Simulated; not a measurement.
**One arrangement of a pair**

The pair of CO2 (SMILES O=C=O, atoms 1–3) and SiH4 (SMILES [SiH4], atoms 4–8), both closed shells, in one local arrangement (a lower one may exist), relaxed at PBE0-D4/def2-TZVP:

```xyz
8
angstrom
O -0.3733 -1.2705 -2.7615
C -0.2958 -0.1846 -2.3723
O -0.2184 0.9031 -1.9846
Si 0.1777 0.1153 1.4245
H -0.9971 1.0195 1.3660
H 1.4031 0.8542 1.0320
H -0.0299 -1.0243 0.4924
H 0.3337 -0.4127 2.8033
```

Program: an electronic-structure code. Basis: def2-TZVPPD, with def2-QZVPPD for the basis limit. Cores are frozen in the correlated methods. B3LYP uses VWN-RPA correlation. Extrapolation: Hartree–Fock as exp(−7.88 √X), correlation as X^−2.97. Interaction energies count from these two fragments, frozen as in the pair, with the counterpoise correction; negative means bound.

Question: What is the interaction energy by CCSD(T) at an estimated basis limit (MP2 extrapolated from triple and quadruple zeta, plus CCSD(T) − MP2 in triple zeta)? (Judge from chemistry; the value comes from the calculation.)

Answer: By the calculation: -1.02 kcal/mol. Hartree–Fock alone gives 0.39 kcal/mol at the basis limit, so without correlation the pair would not bind at this distance. It counts from the two fragments frozen as in the pair.

The same quantity by other methods in triple zeta, and each one's difference from that estimate:
```json
{"method": "PBE-D4", "E_int (kcal/mol)": "-1.05", "difference": "-0.03"}
{"method": "revPBE-D4", "E_int (kcal/mol)": "-0.58", "difference": "0.44"}
{"method": "BLYP-D4", "E_int (kcal/mol)": "-0.66", "difference": "0.36"}
{"method": "r2SCAN-D4", "E_int (kcal/mol)": "-1.00", "difference": "0.02"}
{"method": "B97M-V", "E_int (kcal/mol)": "-0.96", "difference": "0.06"}
{"method": "PBE0-D4", "E_int (kcal/mol)": "-0.97", "difference": "0.05"}
{"method": "B3LYP-D4", "E_int (kcal/mol)": "-0.85", "difference": "0.17"}
{"method": "HSE06-D4", "E_int (kcal/mol)": "-0.97", "difference": "0.05"}
{"method": "wB97X-V", "E_int (kcal/mol)": "-1.02", "difference": "0.00"}
{"method": "wB97M-V", "E_int (kcal/mol)": "-1.00", "difference": "0.02"}
{"method": "B2PLYP", "E_int (kcal/mol)": "-0.23", "difference": "0.79"}
{"method": "HF", "E_int (kcal/mol)": "0.41", "difference": "1.42"}
{"method": "MP2", "E_int (kcal/mol)": "-0.85", "difference": "0.17"}
{"method": "CCSD", "E_int (kcal/mol)": "-0.64", "difference": "0.38"}
{"method": "CCSD(T)", "E_int (kcal/mol)": "-0.85", "difference": "0.17"}
```
Differences are method less estimate.

Question: Which atoms make the shortest contact between the fragments?

Answer: C2 and H7, 3.00 Å apart.

Basis-set superposition shift (counterpoise-corrected less uncorrected): CCSD(T) 0.27; MP2 0.27; HF 0.03; PBE0-D4 0.03; wB97M-V 0.03 kcal/mol.

No T1 diagnostic of these runs exceeds 0.019.

For scale, one of the runs: CCSD(T)/def2-TZVPPD, 233 basis functions, launched by `dft run in.yaml --threads 4 --pin off --events-out ev --progress --plain --max-ram 9574MiB`. Time: 58 s of wall clock on 4 CPU threads of an Arm Neoverse V2; the host was shared. Peak host memory: 4.1 GiB.
